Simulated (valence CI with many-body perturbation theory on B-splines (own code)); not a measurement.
**At²⁺: calculated level list**

Level of theory: valence CI with perturbative core correlation (CI+MBPT): five valence electrons over a frozen Dirac-Fock core [Xe] 4f14 5d10, radial functions for each j: 11 s, 11 p, 10 d, 8 f, 5 g, 2 h, with the one-electron correlation potential Σ1 (screened to all orders), the two-electron term Σ2, the three-electron term Σ3, Breit, model QED; selected single and double excitations, second order for the rest, scaled by the run's own slope (own B-spline code, finite nucleus).

No measured spectrum was set against this ion. As an estimate, levels hold to about 250 cm⁻¹ or 0.2 % of their energy and the worst to 1 %, as in measured heavy ions of charge 2 to 7. Among the levels kept, up to 3100 cm⁻¹ of a level comes from second order outside the variational space, and about a tenth of that is noise between levels of different J, which matters for small intervals.

Levels 46 to 90 of 151, with energies above the lowest level, (6s^2 6p1/2^2 6p3/2) J=3/2. "Leading %" is the weight of the configuration and term that name the level; weights of strongly mixed levels are sums over their largest components and can fall short. In the jj column 3d3/2^4 stands for four electrons in 3d with j = 3/2. Lifetimes count E1, E2, E3, M1 and M2 decay at the calculated energies, and are blank where another channel may lead or the interval is too uncertain; long ones can be off by a factor of two.

```tsv
No.	Configuration	Term	J	E (eV)	Leading %	Lifetime	Second component	g	Leading jj
46	6s²6p²7s	⁴P	5/2	19.018	48	719 ps	41 % 6s²6p²7s ²D	1.406	6s^2 6p3/2^2 7s (87 %)
47	6s²6p²7p	²F°	7/2	19.055	49	2.34 ns	44 % 6s²6p²7p ⁴D°	1.274	6s^2 6p1/2 6p3/2 7p3/2 (91 %)
48	6s²6p²7p	²P°	3/2	19.148	54	2.34 ns	20 % 6s²6p²7p ²D°	1.343	6s^2 6p1/2 6p3/2 7p3/2 (90 %)
49	6s²6p²7d	²D	5/2	19.209	23	397 ps	20 % 6s²6p²7d ⁴D	1.208	6s^2 6p1/2^2 7d5/2 (88 %)
50	6s²6p²7s	²D	3/2	19.272	35	520 ps	35 % 6s²6p²7s ²P	1.149	6s^2 6p3/2^2 7s (76 %)
51	6s²6p²7p	²D°	5/2	19.313	53	2.47 ns	20 % 6s²6p²7p ²F°	1.201	6s^2 6p1/2 6p3/2 7p3/2 (91 %)
52	6s²6p²8p	⁴D°	1/2	19.413	32	7.54 ns	28 % 6s²6p²8p ²P°	0.688	6s^2 6p1/2^2 8p1/2 (72 %)
53	6s²6p²6d	²F	7/2	19.445	46	4.34 ns	38 % 6s²6p²6d ⁴D	1.253	6s^2 6p3/2^2 6d5/2 (92 %)
54	6s²6p²6d	²P	1/2	19.566	52	204 ps	11 % 6s²6p²6d ⁴P	1.004	6s^2 6p3/2^2 6d3/2 (39 %)
55	6s²6p²6d	²G	9/2	19.631	50	120 μs	44 % 6s²6p²6d ⁴F	1.216	6s^2 6p3/2^2 6d5/2 (90 %)
56	6s²6p²7p	²P°	1/2	19.721	58	4.16 ns	10 % 6s²6p²8p ⁴D°	0.746	6s^2 6p1/2 6p3/2 7p3/2 (70 %)
57	6s6p⁴	²P	3/2	19.775	34	95.7 ps	23 % 6s²6p²6d ²D	1.173	6s 6p1/2 6p3/2^3 (28 %)
58	6s²6p²6d	²S	1/2	19.784	31	522 ps	20 % 6s²6p²6d ²P	1.828	6s^2 6p3/2^2 6d5/2 (51 %)
59	6s²6p²8p	²P°	3/2	19.897	23	8.04 ns	22 % 6s²6p²8p ⁴D°	1.334	6s^2 6p1/2^2 8p3/2 (92 %)
60	6s²6p²6d	²F	7/2	20.237	53	139 ps	27 % 6s²6p²6d ²G	1.084	6s^2 6p3/2^2 6d3/2 (84 %)
61	5f6s²6p²	²D°	5/2	20.283	36	1.90 ns	34 % 5f6s²6p² ⁴G°	0.917	5f5/2 6s^2 6p1/2 6p3/2 (80 %)
62	5f6s²6p²	⁴G°	7/2	20.297	53	1.98 ns	23 % 5f6s²6p² ²G°	1.012	5f5/2 6s^2 6p1/2 6p3/2 (78 %)
63	5f6s²6p²	⁴G°	9/2	20.375	55	1.95 ns	29 % 5f6s²6p² ⁴F°	1.215	5f7/2 6s^2 6p1/2 6p3/2 (88 %)
64	5f6s²6p²	²G°	7/2	20.474	48	2.04 ns	40 % 5f6s²6p² ⁴D°	1.132	5f7/2 6s^2 6p1/2 6p3/2 (75 %)
65	6s²6p²6d	²D	5/2	20.491	28	96.2 ps	18 % 6s²6p²6d ²F	1.137	6s^2 6p3/2^2 6d3/2 (61 %)
66	5f6s²6p²	⁴F°	3/2	20.612	60	1.70 ns	17 % 5f6s²6p² ⁴D°	0.614	5f5/2 6s^2 6p1/2 6p3/2 (93 %)
67	6s²6p²6f	⁴G°	5/2	20.619	26	4.15 ns	16 % 6s²6p²6f ²F°	0.888	6s^2 6p1/2^2 6f5/2 (76 %)
68	6s²6p²6f	²F°	7/2	20.623	17	4.67 ns	16 % 6s²6p²6f ⁴D°	1.128	6s^2 6p1/2^2 6f7/2 (76 %)
69	5f6s²6p²	⁴D°	5/2	20.688	38	2.01 ns	20 % 5f6s²6p² ⁴F°	1.184	5f7/2 6s^2 6p1/2 6p3/2 (82 %)
70	6s²6p²6d	²P	3/2	20.798	27	102 ps	19 % 6s²6p²6d ⁴P	1.270	6s^2 6p3/2^2 6d3/2 (45 %)
71	5f6s²6p²	²G°	9/2	20.807	46	2.02 ns	20 % 5f6s²6p² ⁴F°	1.145	5f5/2 6s^2 6p1/2 6p3/2 (45 %)
72	6s²6p²7s	²S	1/2	20.822	46	135 ps	10 % 6s6p⁴ ²P	1.757	6s^2 6p3/2^2 7s (57 %)
73	5f6s²6p²	⁴G°	11/2	21.028	50	1.82 ns	42 % 5f6s²6p² ²H°	1.190	5f7/2 6s^2 6p1/2 6p3/2 (89 %)
74	5f6s²6p²	²F°	7/2	21.133	44	1.84 ns	36 % 5f6s²6p² ⁴F°	1.159	5f7/2 6s^2 6p1/2 6p3/2 (60 %)
75	5f6s²6p²	²F°	5/2	21.223	36	1.69 ns	24 % 5f6s²6p² ⁴F°	1.047	5f5/2 6s^2 6p1/2 6p3/2 (84 %)
76	6s6p⁴	²P	1/2	21.257	20	144 ps	16 % 6s²6p²6d ²S	1.647	6s^2 6p3/2^2 6d3/2 (26 %)
77	6s²6p²6d	²D	5/2	21.290	68	528 ps	8 % 6s²6p²6d ⁴D	1.212	6s^2 6p3/2^2 6d5/2 (79 %)
78	6s²6p²9s	⁴P	1/2	21.338	49	865 ps	22 % 6s²6p²9s ²P	1.982	6s^2 6p1/2^2 9s (88 %)
79	5f6s²6p²	⁴D°	3/2	21.374	42	1.77 ns	21 % 5f6s²6p² ²D°	1.080	5f5/2 6s^2 6p1/2 6p3/2 (71 %)
80	5g6s²6p²	²G	9/2	21.378	27	2.79 ns	20 % 5g6s²6p² ⁴F	1.112	5g9/2 6s^2 6p1/2^2 (94 %)
81	5g6s²6p²	⁴H	7/2	21.382	31	2.70 ns	20 % 5g6s²6p² ²G	0.889	5g7/2 6s^2 6p1/2^2 (94 %)
82	5f6s²6p²	²F°	7/2	21.437	43	2.96 ns	28 % 5f6s²6p² ²G°	1.074	5f5/2 6s^2 6p1/2 6p3/2 (50 %)
83	5f6s²6p²	²G°	9/2	21.491	51	2.59 ns	38 % 5f6s²6p² ²H°	1.036	5f7/2 6s^2 6p1/2 6p3/2 (50 %)
84	5f6s²6p²	⁴D°	1/2	21.508	54	1.68 ns	38 % 5f6s²6p² ²P°	0.285	5f5/2 6s^2 6p1/2 6p3/2 (86 %)
85	6s²6p²8d	⁴F	3/2	21.549	34	1.81 ns	19 % 6s²6p²8d ²D	0.833	6s^2 6p1/2^2 8d3/2 (88 %)
86	5f6s²6p²	²F°	5/2	21.579	56	2.03 ns	23 % 5f6s²6p² ²D°	0.946	5f7/2 6s^2 6p1/2 6p3/2 (83 %)
87	6s²6p²8s	⁴P	3/2	21.592	77	680 ps	12 % 6s²6p²8s ²P	1.630	6s^2 6p1/2 6p3/2 8s (89 %)
88	5f6s²6p²	²D°	3/2	21.618	64	1.82 ns	19 % 5f6s²6p² ²P°	0.876	5f7/2 6s^2 6p1/2 6p3/2 (71 %)
89	6s²6p²8d	²D	5/2	21.639	25	1.77 ns	19 % 6s²6p²8d ⁴D	1.198	6s^2 6p1/2^2 8d5/2 (91 %)
90	6s²6p²8s	²P	1/2	21.683	58	266 ps	28 % 6s²6p²8s ⁴P	1.344	6s^2 6p1/2 6p3/2 8s (86 %)
```

Where two levels of one J and parity lie close, their mixing, g and order are uncertain.

Cost: the calculation behind this needed 10 min of wall time on one thread of Intel Xeon at 2.3 GHz. The host was shared with other jobs, which can slow a run.
